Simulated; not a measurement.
Computed with an electronic-structure code on PBE0-D4/def2-TZVP structures; ΔE is electronic, products minus reactants. CBS: MP2 limit from def2 TZ/QZ plus the TZ coupled-cluster correction, frozen cores. This one scheme is used for every species. DFT in def2-TZVPP. B3LYP here is the variant with VWN-RPA as its local correlation; programs differ in this. HSE06 is defined as in plane-wave codes. For Se outer-core shells are correlated without core-valence functions, which leaves a few kJ/mol of doubt a bond. Scalar relativity is left out up to krypton. Each species was taken in one conformer, which may not be the lowest.

Consider the formal exchange of groups at the Se–Al bond: `C[CH2][AlH][SeH]` + `CC#N` → `N#CC[SeH]` + `C[CH2][AlH2]`.

| level | ΔE (eV) | difference from CCSD(T)/CBS |
| --- | --- | --- |
| revPBE-D4 | 2.00 | -0.12 |
| HSE06-D4 | 2.13 | 0.01 |
| BHLYP-D4 | 2.13 | 0.01 |
| PBE0 | 2.12 | 0.00 |
| B3LYP | 2.05 | -0.07 |
| HSE06 | 2.12 | 0.00 |
| CCSD/def2-TZVPP | 2.07 | -0.05 |
| HF/def2-QZVPP | 2.11 | -0.01 |
| SCS-MP2/def2-QZVPP | 2.06 | -0.06 |
| HF/CBS(def2) | 2.11 | -0.01 |
| CCSD(T)/CBS | 2.12 | 0 |

Largest T1 diagnostic among the species: 0.012.

From PBE to PBE0 (25 % exact exchange), in def2-TZVPP and without D4, ΔE moves by +0.05 eV. Leaving LDA and LC-ωPBE aside and taking each functional with its dispersion term where it has one, the values, not all of them listed here, spread over 0.21 eV, from BLYP-D4 to r2SCAN0-D4. LDA lies +0.05 eV from PBE without D4.

CCSD(T)/CBS has its own doubt, a few kJ/mol and more with outer-core shells, so smaller differences from it don't rank the levels.

Wall times of runs on species here (6 to 11 atoms): revPBE-D4/def2-TZVPP single point (4 runs), 0.4 to 2 s each; LC-wPBE/def2-TZVPP single point (3 runs), 0.6 to 2.5 s each; MP2/def2-QZVPP single point (3 runs), 12 to 30 s each; PBE0-D4/def2-TZVP vibrational analysis (4 runs), 12 s to 1.9 min each. They ran on 2 to 4 threads of various Arm Neoverse and Intel Xeon processors (where recorded). Some hosts were shared with other jobs. The program was a development build.
